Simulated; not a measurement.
A structure relaxed at PBE-D4/def2-SVP, charge 0, singlet:

Cartesian coordinates in Å:
```
In -0.0122 -0.5513 0.6063
C 0.4574 -1.1629 -1.4415
H -0.4065 -1.7182 -1.8583
H 1.3388 -1.8336 -1.4349
H 0.6651 -0.2869 -2.0838
C -0.1752 -1.8300 2.3701
H 0.5364 -2.6757 2.3011
H -1.2052 -2.2364 2.4259
H 0.0269 -1.2491 3.2898
Te -0.4561 2.1177 1.0331
C -0.2235 2.7690 -1.0505
H 0.4509 2.0802 -1.5892
H 0.2178 3.7819 -1.0310
H -1.2145 2.7955 -1.5373
```

Q: Give its formula, name or SMILES.

A: InMe2(TeMe) (C3H9InTe).

Q: Summarise the bond lengths by kind (pairs closer than 1.2 times the sum of covalent radii, bridged metal pairs left out).

A: 2 × C–In 2.18 to 2.19 Å; 1 × C–Te 2.20 Å; 1 × In–Te 2.74 Å; 9 × C–H 1.10 to 1.11 Å.

In the def2 sets In, Te take a core potential; there is no spin–orbit coupling.

Timing: the PBE-D4/def2-SVP relaxation behind this (14 atoms in its input) took 38 s on 2 threads of AMD EPYC 7R13. The host was shared, so the time is rough. The program was a development build.
